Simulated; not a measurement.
C₁₁H₁₁W⁺, that is WCp(C6H6) with one electron fewer. Total charge 1; triplet. Geometry PBE-D4/def2-SVP, that of the neutral doublet; atoms count from 1.

```xyz
23

W    -0.0156   -0.0066   -0.0180
C    -0.4060   -0.2768   -2.2888
C    -1.5825    0.3061   -1.6992
C    -2.1223   -0.6388   -0.7574
C    -1.2788   -1.8047   -0.7640
C    -0.2186   -1.5813   -1.7107
H     0.2238    0.1834   -3.0600
H    -2.0062    1.2881   -1.9424
H    -3.0298   -0.5030   -0.1564
H    -1.4307   -2.7132   -0.1683
H     0.5796   -2.2897   -1.9640
C     2.0691   -0.1260    0.7939
C     1.8647    1.1865    0.2320
C     0.7481    1.9892    0.6637
C    -0.1643    1.4809    1.6567
C     0.0408    0.1703    2.2193
C     1.1565   -0.6329    1.7886
H     2.8983   -0.7535    0.4387
H     2.5379    1.5580   -0.5532
H     0.5672    2.9716    0.2054
H    -1.0400    2.0750    1.9532
H    -0.6799   -0.2339    2.9440
H     1.2888   -1.6486    2.1870
```

In the def2 sets W takes a core potential; there is no spin–orbit coupling.

Problem. Estimate the Mulliken populations from the PBE0/def2-TZVP orbitals of the program.

Solution. 
| atom | charge (e) | spin (α − β) | d electrons |
| --- | --- | --- | --- |
| W1 | 0.45 | 1.91 | 4.18 |
| C2 | -0.13 | -0.02 | – |
| C3 | -0.12 | 0.00 | – |
| C4 | -0.12 | 0.00 | – |
| C5 | -0.13 | -0.02 | – |
| C6 | -0.13 | -0.03 | – |
| H7 | 0.18 | 0.00 | – |
| H8 | 0.18 | 0.00 | – |
| H9 | 0.18 | 0.00 | – |
| H10 | 0.18 | 0.00 | – |
| H11 | 0.18 | 0.00 | – |
| C12 | -0.16 | -0.08 | – |
| C13 | -0.13 | 0.03 | – |
| C14 | -0.11 | 0.10 | – |
| C15 | -0.15 | -0.08 | – |
| C16 | -0.12 | 0.03 | – |
| C17 | -0.11 | 0.09 | – |
| H18 | 0.18 | 0.01 | – |
| H19 | 0.18 | 0.01 | – |
| H20 | 0.18 | 0.00 | – |
| H21 | 0.18 | 0.01 | – |
| H22 | 0.18 | 0.01 | – |
| H23 | 0.18 | 0.00 | – |
Mulliken values depend strongly on the basis.

Problem. Where does the spin sit?

Solution. Summed by element: W 1.91, C 0.03, H 0.06, of 2 unpaired in all. Largest on single atoms: W1 1.91, C14 0.10, C17 0.09.

Problem. And the Mayer bond orders between heavy atoms (over 0.3)?

Solution. W1–C2 0.47 (2.32 Å); W1–C3 0.45 (2.32 Å); W1–C4 0.46 (2.32 Å); W1–C5 0.47 (2.32 Å); W1–C6 0.47 (2.32 Å); W1–C12 0.57 (2.24 Å); W1–C13 0.51 (2.24 Å); W1–C14 0.46 (2.24 Å); W1–C15 0.57 (2.24 Å); W1–C16 0.49 (2.25 Å); W1–C17 0.46 (2.24 Å); C2–C3 1.19 (1.44 Å); C2–C6 1.18 (1.44 Å); C3–C4 1.20 (1.44 Å); C4–C5 1.19 (1.44 Å); C5–C6 1.18 (1.44 Å); C12–C13 1.11 (1.44 Å); C12–C17 1.15 (1.44 Å); C13–C14 1.23 (1.44 Å); C14–C15 1.16 (1.44 Å); C15–C16 1.12 (1.44 Å); C16–C17 1.24 (1.44 Å).
